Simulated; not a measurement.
All-electron atom: At XXVI in [Kr] 4d10 4f14.

Method: scalar-relativistic Kohn-Sham, BLYP, spin-unpolarised, spherical densities, point nucleus; computed with a radial shooting solver on a logarithmic mesh with Libxc functionals.

Energy parts (hartree):
total: -22605.9689
kinetic: 25873.9785
electron-nucleus: -55185.9550
Hartree: 7093.9459
exchange-correlation: -387.9383

Orbitals (lengths in bohr, moments of r in powers of bohr; r(90%) holds 90 % of the orbital's charge):
| orbital | occ. | eigenvalue (hartree) | <r^4> | <1/r> | r(90%) |
|---|---|---|---|---|---|
| 1s | 2 | -3551.151 | 2.945e-07 | 107.4 | 0.0281 |
| 2s | 2 | -663.7212 | 0.00004181 | 25.26 | 0.100 |
| 2p | 6 | -568.0054 | 0.00003561 | 21.87 | 0.0960 |
| 3s | 2 | -179.7619 | 0.001485 | 9.360 | 0.243 |
| 3p | 6 | -152.6004 | 0.001686 | 8.387 | 0.252 |
| 3d | 10 | -126.2895 | 0.001290 | 7.849 | 0.236 |
| 4s | 2 | -59.86074 | 0.03064 | 4.076 | 0.515 |
| 4p | 6 | -50.88420 | 0.04061 | 3.655 | 0.554 |
| 4d | 10 | -40.92826 | 0.05052 | 3.317 | 0.588 |
| 4f | 14 | -30.03822 | 0.05838 | 2.991 | 0.613 |

The highest occupied level is 4f at -817.38 eV. Summed over all electrons, <r^2> = 6.252 bohr^2, which gives a Langevin (diamagnetic) susceptibility term of -4.95 x 10^-6 cm^3/mol. The density falls to 0.001 e/bohr^3 at r = 1.30 bohr.

Timing: the run behind this took 0.17 s (wall time) on one thread (processor not recorded).
